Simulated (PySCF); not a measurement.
Computed with B3LYP-D3(BJ)/def2-TZVP // BP86-D3(BJ)/def2-SVP run with PySCF. Isolated molecules, 0 K electronic values unless said otherwise. One relaxed conformer stands for a flexible species; it need not be the lowest. B3LYP has the VWN-RPA correlation part, as in Gaussian. 

Reference species: [Zn(OCH3)(Cl)] (neutral, multiplicity 1).

```
Item                                       Value
----------------------------------------  ------
coordination number                            2
charge on the central atom (meta-Löwdin)  1.26 e
```

Changed species: [Zn(OCH3)(NH2)] (Y = NH2; the reference has Y = Cl).

Question: Give the shifts of the coordination number and charge on the central atom (meta-Löwdin).

Answer: the coordination number stays essentially unchanged; the charge on the central atom (meta-Löwdin) falls by 0.06 e, to 1.20 e.
